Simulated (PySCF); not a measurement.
Al2(mu-H)2(H)4 (Al2H6), SMILES [AlH3].[AlH3] (of the two monomers; the molecule is their bridged dimer), neutral, multiplicity 1. Atoms are numbered in the order given.

```xyz
8

Al     0.0000     0.0000     1.2991
Al     0.0000     0.0000    -1.2991
H     -1.1580     0.0000     0.0000
H      0.0000     1.4192     1.9874
H      0.0000    -1.4192     1.9874
H      1.1580     0.0000     0.0000
H      0.0000     1.4192    -1.9874
H      0.0000    -1.4192    -1.9874
```

Coordinates come from a PBE0-D3(BJ)/def2-TZVP optimisation. The isomer is the one that the SMILES or the coordinates give; other isomers of the formula were not compared.

Two levels are set side by side: PBE/pcSseg-2 (PySCF) and PBE0/pcSseg-2 (PySCF). GIAO shifts against TMS (¹H) at the same level; non-relativistic, no solvent, atoms listed together averaged. Differences are taken from unrounded values.

```json
[
 {"quantity": "δ(¹H) of H3, H6 (ppm)", "PBE0": "2.92"},
 {"quantity": "δ(¹H) of H4, H5, H7, H8 (ppm)", "PBE0": "4.58"}
]
```

Q: What does PBE give, and how far is it from PBE0? (Estimate from the structure and the level; the computed values follow.)

A: 
```
quantity                        PBE  PBE minus PBE0
-----------------------------  ----  --------------
δ(¹H) of H3, H6 (ppm)          3.07            0.16
δ(¹H) of H4, H5, H7, H8 (ppm)  4.71            0.12
```

Rough cost on one machine, each run with all the roots and properties that it gave: PBE0 against PBE within a factor of 2.
